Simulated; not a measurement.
Species: the astatine ion At13+. Configuration: [Kr] 4d10 4f14 5s2 5p5 5d5 (not the ground configuration).

Calculated with a radial shooting solver on a logarithmic mesh with Libxc functionals: scalar-relativistic Kohn-Sham, PBEsol, spin-polarised, spherical densities, finite nucleus; open shells are filled with parallel spins first (spin-orbit coupling, left out, can overturn this in heavy ions); Fermi nuclear charge, rms radius 5.5391 fm.

Energy parts (eV):
| part | energy |
|---|---|
| total | -620399.87 |
| kinetic | 708387.75 |
| electron-nucleus | -1537022.99 |
| Hartree | 219025.61 |
| exchange-correlation | -10790.23 |

Orbitals (lengths in bohr, moments of r in powers of bohr; <r^-3> diverges for s and p1/2; r(90%) holds 90 % of the orbital's charge):
orbital,occ.,eigenvalue (eV),r(90%),<r^-3>,<r>,<r^4>
1s up,1,-96071.23,0.0281,-,0.01529,2.957e-07
1s down,1,-96071.00,0.0281,-,0.01529,2.957e-07
2s up,1,-17619.36,0.100,-,0.06433,0.00004200
2s down,1,-17618.33,0.100,-,0.06433,0.00004200
2p up,3,-15030.76,0.0961,34160,0.05883,0.00003570
2p down,3,-15029.82,0.0961,34160,0.05883,0.00003569
3s up,1,-4480.537,0.244,-,0.1659,0.001496
3s down,1,-4479.978,0.243,-,0.1659,0.001496
3p up,3,-3745.694,0.252,8038,0.1685,0.001697
3p down,3,-3745.083,0.252,8038,0.1685,0.001697
3d up,5,-3028.840,0.237,953.3,0.1528,0.001302
3d down,5,-3027.994,0.237,953.2,0.1528,0.001302
4s up,1,-1236.449,0.520,-,0.3630,0.03171
4s down,1,-1235.340,0.519,-,0.3630,0.03167
4p up,3,-995.2424,0.561,2027,0.3878,0.04277
4p down,3,-994.1424,0.561,2026,0.3877,0.04262
4d up,5,-726.3372,0.601,215.1,0.4052,0.05563
4d down,5,-725.0387,0.600,215.3,0.4047,0.05515
4f up,7,-431.9528,0.649,45.63,0.4138,0.07550
4f down,7,-430.4040,0.645,45.86,0.4121,0.07349
5s up,1,-415.0678,1.08,-,0.7665,0.5944
5s down,1,-408.6100,1.07,-,0.7624,0.5849
5p up,3,-341.1252,1.20,465.5,0.8482,0.9026
5p down,2,-333.8291,1.20,473.7,0.8453,0.8973
5d up,5,-254.6094,1.39,43.15,0.9711,1.602
5d down,0,-246.9833,1.40,43.33,0.9730,1.634

The highest occupied level is 5d up at -254.61 eV. The spin density at the nucleus is -76.18 e/bohr^3 (1s -6.46, 2s -9.86, 3s 1.41, 4s 10.43, 5s -71.70). Summed over all electrons, <r^2> = 17.20 bohr^2, which gives a Langevin (diamagnetic) susceptibility term of -13.6 x 10^-6 cm^3/mol. The density falls to 0.001 e/bohr^3 at r = 2.15 bohr. The electron density at the nucleus is 3.801e+06 e/bohr^3 (large components only). Spin moment in Bohr magnetons: 6.

The run behind this took 0.33 s on one thread (processor not recorded).
